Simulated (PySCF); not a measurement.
## An excited-state table with gaps

Species: C3H4ClFN2Si.
Z-matrix (Å and degrees, GFN2-xTB geometry), rows numbered from 1:
```
F 
C   1  1.3246
N   2  1.2863  1  125.81
C   3  1.3717  2  104.06  1  -179.95
C   4  1.3561  3  110.12  2    -0.04
N   2  1.3592  1  118.85  3  -179.95
Si  6  1.7588  2  125.02  1     1.08
Cl  7  1.9961  6  105.99  2   178.94
H   4  1.0703  3  120.13  2   179.92
H   5  1.0693  4  131.82  3  -179.96
H   7  1.4561  6  106.65  2   -62.34
H   7  1.4565  6  106.48  2    60.47
```

Computed, not measured: PySCF 2.14.0, density-fitted response routines, TDDFT wB97X-D/def2-SVPD, vertical, gas phase, core orbitals frozen in the response.

Orbital energies (eV): HOMO-3 -11.79, HOMO-2 -10.56, HOMO-1 -10.40, HOMO -8.77, LUMO 1.36, LUMO+1 1.70, LUMO+2 1.95.

Lowest singlets, with some entries withheld (?).

```tsv
state	E (eV)	f	main configurations (H = HOMO, L = LUMO)
S1	6.37	0.0010	H→L (90%)
S2	6.51	0.0093	H→L+1 (88%)
S3	6.53	0.099	H→L+2 (93%)
S4	7.16	0.0007	H-1→L+2 (90%)
S5	?	0.013	H→L+5 (65%), H-2→L+2 (26%)
S6	?	0.0077	H→L+3 (51%), H→L+4 (25%), H→L+6 (12%)
S7	?	0.011	H→L+4 (41%), H→L+3 (26%), H→L+6 (12%)
S8	?	0.0026	H-2→L (72%), H-3→L (12%)
```

Problem. Supply the missing values.

Solution. 
- S5: E = 7.22 eV
- S6: E = 7.47 eV
- S7: E = 7.50 eV
- S8: E = 7.74 eV

Problem. How far apart are S3 and S4, in eV and cm⁻¹?

Solution. 7.159 − 6.530 = 0.629 eV, or about 5070 cm⁻¹.

Problem. Where do the lowest triplets lie (Tamm–Dancoff)?

Solution. T1 4.54 eV, H→L+2 (85%); T2 5.76 eV, H→L+5 (65%), H→L+10 (19%); T3 6.31 eV, H→L (86%). E(S1) − E(T1) = +1.83 eV.

Problem. What is the mean static polarisability from the same response equations?

Solution. 81.1 au (12.02 Å³), with principal values 59.0, 85.4 and 98.9 au.

The run took 44 s wall (grids of density and orbitals included) on one thread of an Arm Neoverse V1, shared host with 32 logical CPUs at a one-minute load of 9.1, and the process peaked at 0.88 GiB of memory.

One conformer stands for the species.
